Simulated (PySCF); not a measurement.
**Telling isomers of C6H8NOP apart by NMR**

How the numbers were obtained: PBE0/pcSseg-1 with gauge-including orbitals, structure optimised with GFN2-xTB, in PySCF (one conformer, fast rotation and ring inversion assumed for equivalent nuclei, relativity neglected, isolated molecule).

Referencing at the same level of theory: ¹H (σref 31.72) and ¹³C (σref 186.93) vs TMS. Splittings of carbon signals by F and P are missing where no couplings were computed. Where no couplings were computed, multiplicities follow the n + 1 count of equivalent neighbours, and m marks all less simple cases (inequivalent or close neighbours, rings, F or P nearby). Shifts are as computed. Against solution values, carbons near 30 ppm lie about +3 ppm off and those near 130 ppm about +5 ppm. Of 1211 compounds with measured shifts, 218 miss one by over three times the rms of a fit or turn the order of signals round; such compounds aren't used in these exercises.

(1) Tabulate the signals of `COc1cnc(C)cp1`, `COc1cnc(C)pc1`, `CC(=O)c1cn(C)cp1`, `C[P@@H](=O)c1ccncc1`, `CO/C=P\n1cccc1` and their relative energies.

(2) What is the quickest way to tell CC(=O)c1cn(C)cp1 from C[P@@H](=O)c1ccncc1?

(3) What is the quickest way to tell COc1cnc(C)cp1 from COc1cnc(C)pc1?

(4) What is the quickest way to tell COc1cnc(C)cp1 from CC(=O)c1cn(C)cp1?

## Answers

(1) 
| SMILES | carbon types | δC | δH | E rel. (kcal/mol) |
| --- | --- | --- | --- | --- |
| COc1cnc(C)cp1 | 2×C 2×CH 2×CH3 | 195.0, 158.4, 149.5, 147.2, 60.1, 29.3 | 8.96 (m, 1H), 8.60 (m, 1H), 4.13 (s, 3H), 2.86 (s, 3H) | 23.7 |
| COc1cnc(C)pc1 | 2×C 2×CH 2×CH3 | 191.5, 163.9, 157.1, 133.1, 55.6, 32.7 | 9.14 (m, 1H), 8.29 (m, 1H), 3.97 (s, 3H), 3.11 (m, 3H) | 25.5 |
| CC(=O)c1cn(C)cp1 | 2×C 2×CH 2×CH3 | 197.1, 159.3, 152.5, 141.2, 39.4, 31.3 | 8.10 (m, 1H), 7.87 (m, 1H), 3.95 (s, 3H), 2.65 (s, 3H) | 4.9 |
| C[P@@H](=O)c1ccncc1 | 1×C 4×CH 1×CH3 | 155.8, 149.5, 128.3, 21.3 | 9.14 (m, 2H), 7.93 (m, 1H), 7.63 (m, 2H), 1.53 (m, 3H) | 0.0 |
| CO/C=P\n1cccc1 | 5×CH 1×CH3 | 184.0, 128.8, 116.7, 62.0 | 7.43 (m, 1H), 7.26 (m, 2H), 6.50 (m, 2H), 3.94 (s, 3H) | 41.3 |

Energies are electronic energies at PBE0/pcSseg-1 on these geometries, without zero-point or thermal terms, each for the one conformer computed, which needn't be the lowest.

(2) Count the carbon signals: 6 against 4. The first has a ketone carbonyl carbon (C) at 197.1 ppm, the second an aromatic CH at 128.3 ppm. Their most deshielded carbons lie at 197.1 and 155.8 ppm. In the proton spectra the most deshielded non-exchanging signals are 8.10 (m, 1H) and 9.14 (m, 2H).

(3) Both give the same number of carbon signals, with the same numbers of each carbon type, so the positions decide. The first has an aromatic CH at 149.5 ppm, the second an aromatic CH at 163.9 ppm. Their most deshielded carbons lie at 195.0 and 191.5 ppm.

(4) Both give the same number of carbon signals, with the same numbers of each carbon type, so the positions decide. The first has a methyl carbon bonded to O (CH3) at 60.1 ppm, the second a methyl carbon bonded to N (CH3) at 39.4 ppm. Their most deshielded carbons lie at 195.0 and 197.1 ppm. In the proton spectra the most deshielded non-exchanging signals are 8.96 (m, 1H) and 8.10 (m, 1H).

Time and hardware: 5 timed runs behind this (PBE0/pcSseg-1 NMR shielding; inputs of 17 atoms) took 31 to 90 s of wall time each (median 59 s), on one thread of Arm Neoverse N1 or Arm Neoverse V2 (where recorded). Some hosts were shared, so the times are rough.
